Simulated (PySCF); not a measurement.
Molecule: SMILES CN(C)/C=C/C=O, C5H9NO.

Cartesian coordinates in Å; atom numbers follow the order of the lines, from 1:
```xyz
16

C    -1.0528    1.1680   -0.1082
N    -0.4866   -0.1563   -0.1103
C    -1.3883   -1.2803   -0.0822
C     0.8372   -0.3221    0.0606
C     1.7915    0.6414    0.2160
C     3.1766    0.2260    0.3537
O     3.5776   -0.9222    0.3381
H    -1.0187    1.6302    0.8952
H    -0.5015    1.8220   -0.8017
H    -2.0997    1.1233   -0.4358
H    -2.1002   -1.2343   -0.9225
H    -0.8159   -2.2129   -0.1692
H    -1.9694   -1.3214    0.8570
H     1.1901   -1.3597    0.0667
H     1.5594    1.7073    0.2520
H     3.9019    1.0700    0.4875
```

Geometry PBE0-D3(BJ)/def2-SVP throughout; GIAO in PySCF 2.14.0 with density-fitted response routines, gas phase, one conformer, non-relativistic; equivalent atoms averaged; functional PBE0.

(1) How do the absolute shieldings σ depend on the basis set? (a selection of nuclei; ppm; last column core-seconds on shared hosts with different chips, so compare them loosely)

(2) Which nucleus among those listed moves most, in ppm?

(3) Taking the largest basis, def2-TZVP (271 functions), as the yardstick, rank the others by their worst heavy-atom deviation.

Answers

(1) 
```tsv
basis set	functions	C6	C4	C5	C1/C3	N2	O7	H16	H14	H15	core-s
STO-3G	44	108.3	120.2	145.2	194.7	266.6	-228.2	23.47	26.44	27.76	6.2
pcSseg-0	81	-3.5	35.4	85.0	149.9	182.5	-297.7	22.98	25.38	27.97	12
6-31G	81	23.6	57.9	101.6	160.0	188.2	-214.0	22.86	24.92	27.53	14
6-31G*	116	22.4	53.6	101.2	155.2	186.5	-171.0	22.87	24.64	27.44	18
cc-pVDZ	143	19.9	51.1	99.2	157.3	182.2	-188.4	22.18	24.00	26.75	19
def2-SVP	143	16.8	48.8	97.8	155.3	183.7	-192.3	22.44	24.09	26.82	20
pcSseg-1	164	-1.6	30.3	83.6	143.7	167.9	-227.2	22.07	23.78	26.55	17
aug-cc-pVDZ	242	14.8	47.1	98.1	156.5	180.6	-163.0	21.67	23.47	26.29	49
6-311+G(2d,p)	243	1.4	34.2	86.7	146.9	167.3	-197.1	21.89	23.69	26.54	49
def2-TZVP	271	0.3	32.9	86.6	146.2	168.2	-206.4	21.92	23.67	26.48	57
```

(2) O7 (aldehyde oxygen): from -297.7 ppm with pcSseg-0 to -163.0 ppm with aug-cc-pVDZ. The smallest spread is 1.68 ppm, at H15. Proton shifts span only some 12 ppm, so a few tenths of a ppm matter as much there as several ppm in carbon.

(3) 6-311+G(2d,p) 9.3 ppm (243 functions), def2-SVP 16.5 ppm (143 functions), cc-pVDZ 19.6 ppm (143 functions), pcSseg-1 20.8 ppm (164 functions), 6-31G 25.1 ppm (81 functions), 6-31G* 35.4 ppm (116 functions), aug-cc-pVDZ 43.4 ppm (242 functions), pcSseg-0 91.3 ppm (81 functions), STO-3G 108.0 ppm (44 functions).

A small basis that lands close on one nucleus may do so by chance; judge by the trend and by all nuclei.
